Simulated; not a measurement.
Reactions of C2H7F2NSi2 (`C=C[SiH](F)N[SiH2]F`).

Isolated molecules relaxed with PBE0-D4/def2-TZVP; ΔE leaves out vibrations. CCSD(T)/CBS is the MP2 limit (def2-TZVPP, def2-QZVPP) plus CCSD(T) − MP2 in def2-TZVPP, frozen cores. This one scheme is used for every species. DFT in def2-TZVPP. For Br outer-core shells are correlated without core-valence functions, which leaves a few kJ/mol of doubt a bond. Scalar relativity is left out up to krypton. One conformer a species, not always the lowest.

```
                                                                               reaction  CCSD(T)/CBS(def2) (kJ/mol)
                              `C=C[SiH](F)N[SiH2]F` + BH₃ → `B[SiH](F)C=C` + `N[SiH2]F`                         102
`C=C[SiH](F)N[SiH2]F` + `C[SiH2]N[SiH2]Cl` → `C=C[SiH](F)N[SiH2]Cl` + `C[SiH2]N[SiH2]F`                           ?
                            `C=C[SiH](F)N[SiH2]F` + `BO` → `BO[SiH](F)C=C` + `N[SiH2]F`                           ?
        `C=C[SiH](F)N[SiH2]F` + `N[Si](N)(O)O` → `O[SiH](F)N[SiH2]F` + `C=C[Si](N)(N)O`                           5
                `C=C[SiH](F)N[SiH2]F` + `CO[SiH3]` → `C=C[SiH](F)OC` + `F[SiH2]N[SiH3]`                           ?
                             `C=C[SiH](F)N[SiH2]F` + HBr → `C=C[SiH](F)Br` + `N[SiH2]F`                         -25
                    `C=C[SiH](F)N[SiH2]F` + silanol → `C=C[SiH](F)O[SiH3]` + `N[SiH2]F`                         -55
                             `C=C[SiH](F)N[SiH2]F` + HCl → `C=C[SiH](F)N[SiH2]Cl` + H–F                          41
              `C=C[SiH](F)N[SiH2]F` + `S[SiH2]Cl` → `C=C[SiH](F)S[SiH2]Cl` + `N[SiH2]F`                           2
        `C=C[SiH](F)N[SiH2]F` + `O[Si](O)(F)F` → `C=C[SiH](F)F` + `O[Si](O)(F)N[SiH2]F`                          -1
```

**Question.** Fill in the missing values. (An estimate is asked.)

**Answer.** The program gave: `C=C[SiH](F)N[SiH2]F` + `C[SiH2]N[SiH2]Cl` → `C=C[SiH](F)N[SiH2]Cl` + `C[SiH2]N[SiH2]F`: -0.1 kJ/mol; `C=C[SiH](F)N[SiH2]F` + `BO` → `BO[SiH](F)C=C` + `N[SiH2]F`: -28.0 kJ/mol; `C=C[SiH](F)N[SiH2]F` + `CO[SiH3]` → `C=C[SiH](F)OC` + `F[SiH2]N[SiH3]`: -1.5 kJ/mol.

Largest T1 diagnostic: 0.014, for `BO`.

Wall times of runs on species here (2 to 14 atoms): PBE0-D4/def2-TZVPP single point (26 runs), 0.15 to 12 s each on 2 to 4 threads, plus one NVIDIA H100 GPU for 8 of the runs; MP2/def2-QZVPP single point (20 runs), 3.3 to 37 s each on 2 to 4 threads, plus one NVIDIA H100 GPU for 9 of the runs; CCSD(T)/def2-TZVPP single point (26 runs), 0.25 s to 5.3 min each on 2 to 4 threads, plus one NVIDIA H100 GPU for 10 of the runs; PBE0-D4/def2-TZVP vibrational analysis (16 runs), 1.2 s to 4.1 min each on 2 to 4 threads, plus one NVIDIA H100 GPU for 3 of the runs. They ran on AMD EPYC 7R13 or Arm Neoverse V1 (where recorded). Some hosts and some GPUs were shared, and the program was a development build.
